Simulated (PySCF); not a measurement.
# Substituent effects on chemical shifts

Parent skeleton `[CH2:1]=[CH:2][O:3][SiH:4]([OH:5])[SiH3:6]`; one hydrogen on atom 4 is replaced by X. Hydrogens on one atom are averaged.

Theoretical values (PySCF 2.14.0 with density-fitted response routines): GIAO PBE0/pcSseg-1 shieldings, geometry: GFN2-xTB. Averaged over atoms made equivalent by symmetry, fast rotation or ring inversion, no solvent, one computed conformer, non-relativistic.

References, each an isolated molecule treated in the same way: ¹³C (σref 186.93), ²⁹Si (σref 349.16), ¹H (σref 31.72) against TMS; ¹⁷O (σref 336.08) vs H2O.

Task: Order these by the shift of Si6, most shielded first.
A. X = CHF2
B. X = CH2OCH3
C. X = NHSiH3
D. X = SCH3

Result: A (-131.2 ppm), C (-128.6 ppm), B (-126.2 ppm), D (-124.3 ppm).

Task: Order these by the shift of H(C2), most shielded first.
A. X = NH2
B. X = OCHO
C. X = allyl

Result: A (6.57 ppm), B (6.74 ppm), C (6.88 ppm).

Task: Order these by the shift of Si4, most shielded first.
A. X = allyl
B. X = NHSiH3
C. X = SCH3
D. X = OCHO
E. X = CH2OCH3
F. X = NH2

Result: D (-34.9 ppm), B (-29.8 ppm), F (-27.7 ppm), E (-13.2 ppm), A (-9.3 ppm), C (-2.4 ppm).

Experimental scales use liquid or dissolved standards, which lie at an offset from isolated H2O (liquid H2O: subtract about 36 ppm).

Timing: 9 timed runs behind this (PBE0/pcSseg-1 NMR shielding; inputs of 16 to 21 atoms) took 32 to 90 s of wall time each (median 73 s), on one thread of Arm Neoverse N1 or Arm Neoverse V1. The hosts were shared with other jobs.
